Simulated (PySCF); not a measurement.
**Atomic charges by several schemes**

C5H17N3Si.
Cartesian coordinates in Å at the GFN2-xTB level; atoms count from 1:
```
atom  x, y, z in Å
C1    -1.8808   -1.5990    0.8501
C2    -1.7034   -0.9107   -0.4972
C3    -0.8430    0.3533   -0.4543
C4    -1.5595    1.4905    0.2668
N5    -0.7967    2.7229    0.1235
Si6    0.9005    0.1462    0.3002
N7     2.0153    1.4404    0.0386
N8     1.6152   -1.2033   -0.4973
C9     2.9640   -1.6148   -0.1936
H10   -0.9205   -1.9143    1.2494
H11   -2.5145   -2.4777    0.7412
H12   -2.3488   -0.9312    1.5682
H13   -2.6925   -0.6562   -0.8942
H14   -1.2492   -1.6160   -1.1973
H15   -0.7222    0.6794   -1.4949
H16   -1.6222    1.2790    1.3367
H17   -2.5926    1.5872   -0.1175
H18   -1.2653    3.4845    0.6032
H19   -0.7374    2.9718   -0.8593
H20    0.8133    0.0707    1.7689
H21    1.6840    2.3506    0.3187
H22    2.4390    1.5053   -0.8744
H23    1.0276   -1.9989   -0.6932
H24    3.5538   -0.7252    0.0047
H25    3.0180   -2.2628    0.6882
H26    3.3969   -2.1491   -1.0420
```

Density: PBE0/pcSseg-1 (PySCF); schemes: Mulliken, IAO, Hirshfeld and ESP-fitted. Geometry: GFN2-xTB, one conformer, isolated molecule.

Problem. Atoms with like bonding are taken together and averaged. Which atoms carry the highest charge in the Mulliken, IAO, Hirshfeld and ESP-fitted schemes?

Solution. All schemes agree: Mulliken Si6 (+1.020); IAO Si6 (+1.123); Hirshfeld Si6 (+0.396); ESP-fitted Si6 (+0.912).

Problem. Which atoms carry the lowest charge in the Mulliken, IAO, Hirshfeld and ESP-fitted schemes?

Solution. The schemes don't all agree: Mulliken N8 (-0.702); IAO N7 (-0.853); Hirshfeld N7 (-0.329); ESP-fitted N7 (-1.017).

Problem. Give the atomic charges in each scheme.

Solution. In e; atoms taken as equivalent share a row and are averaged (×n: the atom named and its like, n in all):

```csv
atom,environment,Mulliken,IAO,Hirshfeld,ESP-fitted
C1,methyl carbon,-0.285,-0.417,-0.118,-0.366
C2,chain CH2 carbon,-0.222,-0.240,-0.066,+0.061
C3,sp3 carbon bound to silicon,-0.584,-0.405,-0.120,-0.521
C4,sp3 carbon bound to nitrogen,-0.033,-0.137,-0.029,+0.373
N5,primary amine nitrogen,-0.460,-0.569,-0.211,-0.820
Si6,SiH silicon,+1.020,+1.123,+0.396,+0.912
N7,silicon-bound nitrogen,-0.630,-0.853,-0.329,-1.017
N8,silicon-bound nitrogen,-0.702,-0.678,-0.248,-0.772
C9,N-methyl carbon,-0.103,-0.299,-0.073,-0.099
H10/H11/H12,methyl hydrogen,+0.117,+0.137,+0.038,+0.092
H13,methylene hydrogen,+0.107,+0.123,+0.032,+0.048
H14,methylene hydrogen,+0.116,+0.125,+0.035,+0.002
H15,methine hydrogen,+0.126,+0.129,+0.030,+0.126
H16,methylene hydrogen,+0.122,+0.131,+0.035,+0.021
H17,methylene hydrogen,+0.100,+0.099,+0.022,-0.040
H18/H19,N–H hydrogen,+0.168,+0.241,+0.110,+0.305
H20,Si–H hydrogen,-0.133,-0.189,-0.102,-0.156
H21/H22,N–H hydrogen,+0.183,+0.257,+0.100,+0.363
H23,N–H hydrogen,+0.191,+0.247,+0.105,+0.397
H24/H25/H26,methyl hydrogen,+0.106,+0.135,+0.036,+0.080
```

Mean size of the charges over all atoms: ESP-fitted 0.292 e, IAO 0.291 e, Mulliken 0.242 e, Hirshfeld 0.100 e. Each set sums to the total charge, 0, to within 0.001 e. The Hirshfeld scheme weights the molecular density at each point by an atom's share of the summed free-atom densities.

Some averages cover members that differ in this geometry: H24/H25/H26, ESP-fitted +0.057 to +0.103; H21/H22, ESP-fitted +0.343 to +0.383; H24/H25/H26, IAO +0.117 to +0.152 e.

Problem. How closely do the schemes follow one another over all atoms?

Solution. Correlation coefficient and root-mean-square difference: IAO with Hirshfeld 0.99, 0.247 e; Mulliken with IAO 0.98, 0.089 e; Mulliken with Hirshfeld 0.97, 0.207 e; Hirshfeld with ESP-fitted 0.94, 0.285 e; IAO with ESP-fitted 0.92, 0.161 e; Mulliken with ESP-fitted 0.92, 0.170 e.

Problem. Sum the charges by element, for elements with more than one atom.

Solution. 
```
element  atoms  Mulliken     IAO  Hirshfeld  ESP-fitted
      C      5    -1.227  -1.497     -0.407      -0.552
      N      3    -1.792  -2.100     -0.788      -2.609
      H     17    +1.999  +2.474     +0.800      +2.249
```

Cost: the PBE0/pcSseg-1 NMR shielding run behind this (26 atoms in its input) needed 1.9 min of wall time on one thread of Arm Neoverse N1, with a peak memory of 1.1 GiB. The host was shared with other jobs, which can slow a run.
